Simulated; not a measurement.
Reactions of C$_{2}$H$_{4}$F$_{2}$OSi (`O=CC(F)(F)[SiH3]`).

Calculated with an electronic-structure code (gas phase, PBE0-D4/def2-TZVP geometries, no zero-point term in ΔE). CCSD(T)/CBS adds triple-zeta CCSD(T) − MP2 to the extrapolated MP2 energy (def2 sets, frozen cores). This one scheme is used for every species. Functionals use def2-TZVPP. B3LYP here is the variant with VWN-RPA as its local correlation; programs differ in this. Each species was taken in one conformer, which may not be the lowest.

```
                                                             reaction  CCSD(T)/CBS(def2) (kJ/mol)
                      `O=CC(F)(F)[SiH3]` + H₂ → `FC(F)[SiH3]` + `C=O`                         -36
              `O=CC(F)(F)[SiH3]` + `O=CO` → `O=COC=O` + `FC(F)[SiH3]`                           7
`O=CC(F)(F)[SiH3]` + `C1N[SiH2]O1` → `O=CN1CO[SiH2]1` + `FC(F)[SiH3]`                           ?
                  `O=CC(F)(F)[SiH3]` + NH₃ → `NC(F)(F)[SiH3]` + `C=O`                          14
```

Fill in the missing values. (An estimate is asked.)

The calculation gave: `O=CC(F)(F)[SiH3]` + `C1N[SiH2]O1` → `O=CN1CO[SiH2]1` + `FC(F)[SiH3]`: -69.9 kJ/mol.

Largest T1 diagnostic: 0.017, for `O=COC=O`.

Wall times of runs on species here (2 to 11 atoms): PBE0-D4/def2-TZVPP single point (10 runs), 0.05 to 3.1 s each; PBE0-D4/def2-TZVP vibrational analysis (8 runs), 0.15 s to 2 min each. They ran on 2 to 4 threads of various AMD EPYC and Arm Neoverse processors (where recorded). Some hosts were shared, and the program was a development build.
